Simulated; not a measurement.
The numbers below are computed, except where a source is named.
Sg I, 106 electrons, occupied as [Rn] 5f14 6d4 7s2 (the NIST ground configuration).

Code: a radial shooting solver on a logarithmic mesh with Libxc functionals. Model: scalar-relativistic Kohn-Sham, PBE, spin-unpolarised, spherical densities, finite nucleus; Fermi nuclear charge, rms radius 5.97 fm (estimated from 0.836 A^(1/3) + 0.57 fm).

Energy parts (hartree):
part                        energy
total                  -40454.3962
kinetic                 51249.2535
electron-nucleus      -105764.1691
Hartree                 14674.6809
exchange-correlation     -614.1615

Orbitals (lengths in bohr, moments of r in powers of bohr; <r^-3> diverges for s and p1/2; r(max) is where P^2 peaks):
orbital  occ.  eigenvalue (hartree)    r(max)  <r^-3>
1s          2             -6089.385  0.006076       -
2s          2             -1207.021   0.03813       -
2p          6             -940.8698   0.03432   89220
3s          2             -318.1847    0.1094       -
3p          6             -246.5140    0.1161   22920
3d         10             -197.7038   0.09577    2179
4s          2             -87.76827    0.2424       -
4p          6             -64.51214    0.2667    6482
4d         10             -45.91017    0.2692   576.2
4f         14             -27.84957    0.2283   134.5
5s          2             -21.26974    0.4875       -
5p          6             -13.67265    0.5516    1761
5d         10              -7.10312    0.6104   134.5
6s          2              -3.32739    0.9978       -
6p          6              -1.48203     1.218   292.3
5f         14              -1.09254    0.7032   19.74
7s          2              -0.25155     2.533       -
6d          4              -0.13535     1.738   8.810

The highest occupied level is 6d at -3.683 eV. The electron density at the nucleus is 2.341e+07 e/bohr^3 (large components only). The density falls to 0.001 e/bohr^3 at r = 4.81 bohr. Summed over all electrons, <r^2> = 86.13 bohr^2, which gives a Langevin (diamagnetic) susceptibility term of -68.2 x 10^-6 cm^3/mol. For comparison, the ionisation energy in NIST's Atomic Spectra Database is 7.8 eV (semi-empirical). In exact Kohn-Sham theory the highest level is minus the ionisation energy, but local and semilocal functionals leave it too shallow, through self-interaction and a potential that decays too fast; potentials with the right tail come closer.

Beside tabulated values, note that spin-unpolarised runs miss the spin-polarisation part of the exchange energy of open shells, and scalar-relativistic runs lack spin-orbit coupling.

Timing: the calculation behind this took 0.23 s on one thread (processor not recorded).
